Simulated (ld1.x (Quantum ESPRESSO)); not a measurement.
Sc ultrasoft: all-electron and pseudo phase curves

Sc, ultrasoft, made with ld1.x (Quantum ESPRESSO) 7.5 (PBE, scalar-relativistic). Core [Ne], reference 3s2 3p6 3d1 4s2 4p0. Waves: 3s (bound): rcut 1.40, rcutus 1.65 bohr; 4s (bound): rcut 1.40, rcutus 1.65 bohr; 3p (bound): rcut 1.75, rcutus 2.30 bohr; 4p (bound, empty): rcut 1.75, rcutus 2.30 bohr; 3d (bound): rcut 2.10, rcutus 2.50 bohr; 3d channel at 1.25 Ry: rcut 2.10, rcutus 2.50 bohr. Local part: all-electron potential smoothed inside 1.35 bohr (lloc = -2). Core correction: none. Augmentation charge: built from norm-conserving waves at rcut, not smoothed further.

The phase is arctan(r·u′/u) with u = r·R(r), unwrapped; energies in Ry, scanned from -6 to 5 Ry. A pole is an energy at which the radial function vanishes at the test radius. The pseudo phase is shifted by a multiple of π to meet the all-electron one at the reference energy, and phase errors are pseudo minus all-electron; the curves can meet again beyond the range given. Levels narrower than the energy grid can be missing from the lists of poles.

```
channel  radius (bohr)  reference energy (Ry)  poles, all-electron        poles, pseudo  unbroken range about the reference energy with phases within 0.05 rad  phase error 1 Ry above the reference energy (rad)
      s           2.72                  -0.31          -4.01, 2.34   -4.14, -3.30, 3.43                                       not even at the reference energy                                             +0.490
      p           2.72                  -0.11          -2.40, 3.20  -2.50, -1.96, -0.04                                       not even at the reference energy                                             -1.334
      d           2.72                  -0.24           0.08, 4.46           0.03, 1.48                                       not even at the reference energy                                             +0.103
```

A Bessel basis up to 400 Ry misses an occupied level by 1.03 Ry, so cutoffs and ghosts were not judged. Its overlap operator is not positive definite in a basis up to 400 Ry (lowest eigenvalue p -5.88), so the file is unfit for use: the generalised eigenproblem breaks down once the basis is large enough, and its test numbers describe a broken file. The potential misses its own reference levels by up to 1.7 eV, so it is not fit for use.

Phases in the d channel:

```
E (Ry)  all-electron  pseudo
 -6.00         1.421   1.423
 -5.48         1.414   1.416
 -4.96         1.406   1.409
 -4.44         1.396   1.400
 -3.92         1.385   1.390
 -3.40         1.371   1.377
 -2.88         1.353   1.361
 -2.36         1.329   1.339
 -1.84         1.294   1.307
 -1.32         1.233   1.248
 -0.80         1.078   1.065
 -0.28        -0.584  -1.126
  0.24        -1.674  -1.659
  0.76        -1.873  -1.771
  1.28        -2.126  -1.876
  1.80        -2.867  -5.039
  2.32        -4.037  -5.171
  2.84        -4.424  -5.385
  3.36        -4.571  -5.825
  3.88        -4.651  -6.581
  4.40        -4.707  -7.148
  4.92        -4.753  -7.416
```

The run behind this took 1.6 s of wall time on one thread (processor not recorded).
